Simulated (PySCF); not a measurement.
An unknown is described by computed data only.

Formula: C4H12BN.

| Quantity | Value |
| --- | --- |
| NMR, other nuclei | isotropic shieldings of nuclei other than C and H, by class: 60 (1 B), 143 (1 N) ppm [GIAO KT3/pcSseg-1] |
| UV, first state | lowest singlet excitation: 6.21 eV (200 nm, f = 0.014) [TDDFT PBE0/def2-SVPD] |
| 1H NMR | chemical shifts (computed TMS as zero) by class: 2.69 (6 H), 0.41 (6 H) ppm [GIAO KT3/pcSseg-1] |
| Couplings | largest of the computed one-bond spin–spin couplings (means over like bonds): 13C–1H +139.5 (×6), 13C–1H +123.1 (×6), 13C–11B +59.4 (×2), 15N–11B -30.1, 15N–13C -11.0 (×2) Hz [B3LYP/pcJ-1, spin–dipole term left out for some pairs] |
| Valence photoelectron | vertical ionisation energy: 8.82 eV [ΔSCF PBE0/def2-SVPD] |
| Rotational structure | rotational constants A, B, C: 4.184, 3.021, 1.835 GHz [PBE0-D3(BJ)/def2-SVP] |
| Polarisability | 74.5 au [PBE0/def2-SVPD] |
| Triplet | lowest triplet excitation (Tamm–Dancoff): 5.43 eV [TDA PBE0/def2-SVPD] |
| 13C NMR | chemical shifts (computed TMS as zero) by class: 39.7 (2 C), 5.9 (2 C) ppm [GIAO KT3/pcSseg-1] |
| Dipole | 1.23 D [PBE0/def2-SVPD] |

Gas-phase values; electronic properties from PySCF, density fitting. Levels stand in brackets. Isolated species at its PBE0-D3(BJ)/def2-SVP geometry, gas phase. NMR classes are plain means over equivalent atoms (diastereotopic ones count apart unless rotation or inversion swaps them), as if these changed places fast.

Q: Give a SMILES that accounts for the data.

A: Numbering: `[CH3:1][B:2]([CH3:3])[N:4]([CH3:5])[CH3:6]`. 4 carbons fall into 2 classes; from least to most shielded: N-methyl carbon [C5/C6] (39.7 ppm, 2 C), sp3 carbon bound to boron [C1/C3] (5.9 ppm, 2 C). Hydrogen classes from least to most shielded: 6 H on 2 N-methyl carbons, C5/C6 (2.69 ppm, a mean of values up to 1.0 ppm apart in this geometry), 6 H on 2 like atoms (sp3 carbon bound to boron), C1/C3 (0.41 ppm). The other shieldings belong to: 60 ppm, three-coordinate boron [B2]; 143 ppm, boron-bound nitrogen [N4]. The couplings run between: +139.5 Hz, N-methyl carbon [C5] and its hydrogen (with 5 like pairs); +123.1 Hz, sp3 carbon bound to boron [C1] and its hydrogen (with 5 like pairs); +59.4 Hz, sp3 carbon bound to boron [C1] and three-coordinate boron [B2] (with 1 like pair); -30.1 Hz, boron-bound nitrogen [N4] and three-coordinate boron [B2]; -11.0 Hz, boron-bound nitrogen [N4] and N-methyl carbon [C5] (with 1 like pair). The first electron is taken from the HOMO, whose largest Löwdin shares are 0.51 on the boron-bound nitrogen, 0.10 on the three-coordinate boron and 0.09 on each of 2 atoms of one kind (N-methyl carbon). By its constants the optimised geometry is an asymmetric top. Structure: `CB(C)N(C)C`. Computed isomers that give other values at the same levels: `CNBC(C)C` (rotational constant A: 6.722 GHz; this holds for the one conformer computed); `[BH3-][NH2+]C1CCC1` (rotational constant A: 7.846 GHz; this holds for the one conformer computed); `CB(N)C(C)C` (smallest rotational constant: 2.211 GHz; this holds for the one conformer computed). The assignments are read from this structure; whether some other isomer fits the data as well wasn't checked.

Conformer computed: `[CH3:1][B:2]([CH3:3])[N:4]([CH3:5])[CH3:6]`: C1–B2–N4–C5 -179°.

Wall time of the runs with 18 atoms in the input: KT3/pcSseg-1 NMR shielding, 26 s; PBE0-D3(BJ)/def2-SVP geometry optimisation (4 runs), 25 to 99 s each; TDDFT PBE0/def2-SVPD, 62 s; B3LYP/pcJ-1 indirect spin-spin coupling, 68 s. They ran on one thread (processor not recorded). This isn't a like-for-like benchmark.
